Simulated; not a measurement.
Reaction (formal exchange of groups at a C–F bond): `F[CH2][GaH][SH]` + SiH₄ → `[SiH3][CH2][GaH][SH]` + H–F

Isolated molecules relaxed with PBE0-D4/def2-TZVP; ΔE leaves out vibrations. CBS: MP2 limit from def2 TZ/QZ plus the TZ coupled-cluster correction, frozen cores. This one scheme is used for every species. Functionals use def2-TZVPP. B3LYP here is the variant with VWN-RPA as its local correlation; programs differ in this. For Ga outer-core shells are correlated without core-valence functions, which leaves a few kJ/mol of doubt a bond. Scalar relativity is left out up to krypton. One conformer a species, not always the lowest.

Problem. Is it downhill or uphill in electronic energy at CCSD(T)/CBS, and by how much? (Estimate.)

Solution. Computed: Downhill: ΔE = -128.4 kJ/mol.

Problem. What do these levels give: PBE-D4, B3LYP-D4, ωB97X-V, ωB97M-V, PBE, r2SCAN, PBE0, HF/def2-TZVPP, MP2/def2-TZVPP, CCSD/def2-TZVPP, CCSD(T)/def2-TZVPP, SCS-MP2/def2-QZVPP? (Estimate.)

Solution. The calculation gave: PBE-D4 -110.0, B3LYP-D4 -106.3, ωB97X-V -106.6, ωB97M-V -112.7, PBE -102.8, r2SCAN -109.7, PBE0 -111.8, HF/def2-TZVPP -96.4, MP2/def2-TZVPP -137.1, CCSD/def2-TZVPP -119.6, CCSD(T)/def2-TZVPP -122.2, SCS-MP2/def2-QZVPP -126.8 kJ/mol.

Largest T1 diagnostic among the species: 0.013.

The D4 term adds −11.6 kJ/mol with B3LYP and −6.5 kJ/mol with PBE0; it sums over pairs of atoms, weighted by their polarisabilities, and B3LYP, whose exchange is more repulsive, gets the larger term. In def2-TZVPP, CCSD(T) changes the Hartree–Fock value by −25.8 kJ/mol (the triples alone add −2.6 kJ/mol) and MP2 changes it by −40.7 kJ/mol. From PBE to PBE0 (25 % exact exchange), in def2-TZVPP and without D4, ΔE moves by −9.0 kJ/mol.

Wall times of runs on species here (2 to 11 atoms): PBE-D4/def2-TZVPP single point (4 runs), 0.2 to 2.6 s each on 2 to 4 threads; B97M-V/def2-TZVPP single point (2 runs), 0.45 to 2 s each on 2 threads; PBE0-D4/def2-TZVP vibrational analysis (2 runs), 1.2 to 9 s each on 2 threads; MP2/def2-QZVPP single point (2 runs), 5.5 to 23 s each on 4 threads. They ran on AMD EPYC 9B45 or Arm Neoverse V2 (where recorded). Some hosts were shared with other jobs. The program was a development build.
